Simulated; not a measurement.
Reactions of AlClFH3Si, SMILES `F[SiH2][AlH][Cl]`.

Isolated molecules relaxed with PBE0-D4/def2-TZVP; ΔE leaves out vibrations. CBS: MP2 limit from def2 TZ/QZ plus the TZ coupled-cluster correction, frozen cores. This one scheme is used for every species. Functionals use def2-TZVPP. def2 core potentials past Kr. For Ge, Te outer-core shells are correlated without core-valence functions, which leaves a few kJ/mol of doubt a bond. Scalar relativity is left out up to krypton. One conformer a species, not always the lowest.

```csv
reaction,PBE-D4 (eV),CCSD/CBS(def2) (eV),CCSD(T)/CBS(def2) (eV)
`F[SiH2][AlH][Cl]` + `C[SiH](F)N=C=O` → `[CH3][AlH][SiH2]F` + `O=C=N[SiH](F)Cl`,0.75,0.82,0.80
`F[SiH2][AlH][Cl]` + CH₃OH → `O[CH2][AlH][Cl]` + `F[SiH3]`,0.19,0.12,0.10
`F[SiH2][AlH][Cl]` + `CC(C)(F)F` → `CC(F)(F)[SiH2]F` + `[CH3][AlH][Cl]`,0.04,0.03,0.01
`F[SiH2][AlH][Cl]` + `O[SiH2]F` → `F[SiH2]O[SiH2]F` + `[AlH2][Cl]`,-1.13,-1.47,-1.44
`F[SiH2][AlH][Cl]` + `O[SiH2]N[SiH2][SiH3]` → `O[SiH2][AlH][Cl]` + `F[SiH2]N[SiH2][SiH3]`,-0.07,-0.06,-0.06
`F[SiH2][AlH][Cl]` + PH₃ → `F[SiH2]P` + `[AlH2][Cl]`,-0.22,-0.28,-0.29
`F[SiH2][AlH][Cl]` + `CC(C)N` → `CC(C)[NH][AlH][Cl]` + `F[SiH3]`,-0.93,-1.13,-1.13
`F[SiH2][AlH][Cl]` + dimethylamine → `C[N](C)[AlH][Cl]` + `F[SiH3]`,-0.93,-1.12,-1.13
`F[SiH2][AlH][Cl]` + `O[SiH2]C[TeH]` → `F[SiH2]C[TeH]` + `O[SiH2][AlH][Cl]`,0.01,0.02,0.02
`F[SiH2][AlH][Cl]` + `C#C[O][GeH2][CH3]` → `C#CO[SiH2]F` + `[CH3][GeH2][AlH][Cl]`,-0.81,-0.97,-0.96
```

Largest T1 diagnostic: 0.014, for `C[SiH](F)N=C=O`.

Wall-clock times of runs on species here (4 to 15 atoms): PBE-D4/def2-TZVPP single point (27 runs), 0.5 to 23 s each on 2 to 4 threads, plus one NVIDIA H100 GPU for 2 of the runs; PBE0-D4/def2-TZVP vibrational analysis (19 runs), 2.9 s to 4.3 min each on 2 to 4 threads. They ran on various AMD EPYC, Arm Neoverse and Intel Xeon processors (where recorded). Some hosts and some GPUs were shared, and the program was a development build.
